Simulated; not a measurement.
Reactions of `CNB(C)N`.

Gas-phase electronic energies from the program, PBE0-D4/def2-TZVP geometries. CCSD(T)/CBS adds triple-zeta CCSD(T) − MP2 to the extrapolated MP2 energy (def2 sets, frozen cores). This one scheme is used for every species. Functionals use def2-TZVPP. Elements past krypton have def2 core potentials. For Br, I outer-core shells are correlated without core-valence functions, which leaves a few kJ/mol of doubt a bond. Scalar relativity is left out up to krypton. Each species was taken in one conformer, which may not be the lowest.

```
                                                                  reaction  PBE0-D4 (kJ/mol)
                       `CNB(C)N` + `N[SiH](F)Br` → `CN[SiH](F)Br` + `CNBN`                75
            `CNB(C)N` + `C[SiH2]S[SiH2]Cl` → `C[SiH2]S[SiH](C)Cl` + `CNBN`               -21
                                   `CNB(C)N` + `C#CSC` → `CBNC` + `C#CSCN`               133
                             `CNB(C)N` + `OC(Cl)I` → `COC(Cl)I` + `CB(N)N`                15
       `CNB(C)N` + `CN[SiH]([SiH3])Cl` → `CN(C)[SiH]([SiH3])Cl` + `CB(N)N`               -12
                                       `CNB(C)N` + H–F → `CB(N)F` + CH₃NH₂               -47
            `CNB(C)N` + `C=C[SiH2]O[SiH3]` → `CNBN` + `C=C[SiH](C)O[SiH3]`               -13
                                       `CNB(C)N` + H₂O → `CB(N)O` + CH₃NH₂               -23
`CNB(C)N` + `[CH3][Al]([SiH3])[Cl]` → `CB(N)Cl` + `C[NH][Al]([CH3])[SiH3]`                71
                                    `CNB(C)N` + CH₃SH → `CSB(C)N` + CH₃NH₂                22
```

**Question.** Give the CCSD(T)/CBS values in the same order. (An estimate is asked.)

**Answer.** The calculation gave: 77, -20, 137, 10, -13, -45, -12, -21, 71, 24 kJ/mol.

Largest T1 diagnostic: 0.013, for `C#CSCN`.

Wall-clock times of runs on species here (2 to 16 atoms): PBE0-D4/def2-TZVPP single point (26 runs), 0.15 to 10 s each on 2 to 8 threads, plus one NVIDIA H100 GPU for 2 of the runs; PBE0-D4/def2-TZVP vibrational analysis (20 runs), 0.8 s to 9.1 min each on 2 to 8 threads, plus one NVIDIA H100 GPU for one of the runs. They ran on various AMD EPYC, Arm Neoverse and Intel Xeon processors (where recorded). Some hosts and some GPUs were shared, and the program was a development build.
